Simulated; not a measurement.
C3H10BrGaO2Si, SMILES `CC(C)[O][Ga]([Br])[O][SiH3]`, relaxed with RKS PBE0-D4/def2-TZVP from a GFN2-xTB geometry. The force threshold is 0.005 eV/Å; the program also tests the step.

Total charge 0; spin multiplicity 1.

Start:

```xyz
18

C     1.929    1.154    1.840
C     0.560    0.577    1.498
C    -0.548    1.610    1.663
O     0.625    0.134    0.148
Ga   -0.471   -0.999   -0.618
Br   -1.854   -2.323    0.614
O    -0.480   -1.171   -2.341
Si   -1.013   -1.910   -3.705
H     2.138    2.006    1.199
H     1.947    1.469    2.880
H     2.699    0.403    1.680
H     0.355   -0.273    2.169
H    -0.591    1.957    2.692
H    -0.368    2.455    1.002
H    -1.512    1.161    1.403
H    -0.132   -1.342   -4.721
H    -0.858   -3.358   -3.535
H    -2.424   -1.549   -3.869
```

| step | energy (eV) | largest force (eV/Å) | largest move (Å) |
| --- | --- | --- | --- |
| 1 | -137651.2574 | 0.876 | 0.000 |
| 2 | -137651.3464 | 0.404 | 0.109 |
| 3 | -137651.3564 | 0.214 | 0.036 |
| 4 | -137651.3608 | 0.073 | 0.038 |
| 5 | -137651.3635 | 0.127 | 0.041 |
| 6 | -137651.3673 | 0.114 | 0.086 |
| 7 | -137651.3692 | 0.133 | 0.063 |
| 8 | -137651.3709 | 0.102 | 0.058 |
| 9 | -137651.3724 | 0.097 | 0.043 |
| 10 | -137651.3736 | 0.020 | 0.026 |
| 11 | -137651.3737 | 0.009 | 0.015 |
| 12 | -137651.3738 | 0.009 | 0.022 |
| 13 | -137651.3738 | 0.008 | 0.007 |
| 14 | -137651.3738 | 0.003 | 0.004 |

End:

```xyz
18

C     1.913    1.128    1.876
C     0.558    0.601    1.455
C    -0.555    1.594    1.720
O     0.633    0.313    0.061
Ga   -0.416   -0.856   -0.729
Br   -1.849   -2.175    0.446
O    -0.304   -1.015   -2.476
Si   -0.990   -1.939   -3.642
H     2.146    2.044    1.327
H     1.924    1.351    2.946
H     2.692    0.394    1.666
H     0.347   -0.321    2.015
H    -0.603    1.852    2.781
H    -0.386    2.509    1.148
H    -1.526    1.179    1.435
H    -0.309   -1.638   -4.925
H    -0.837   -3.387   -3.333
H    -2.441   -1.636   -3.773
```

Run time 70 s (4 threads of an AMD EPYC 7R13 on a shared host and a share of an NVIDIA H100 80 GB); peak host memory 1.1 GiB.
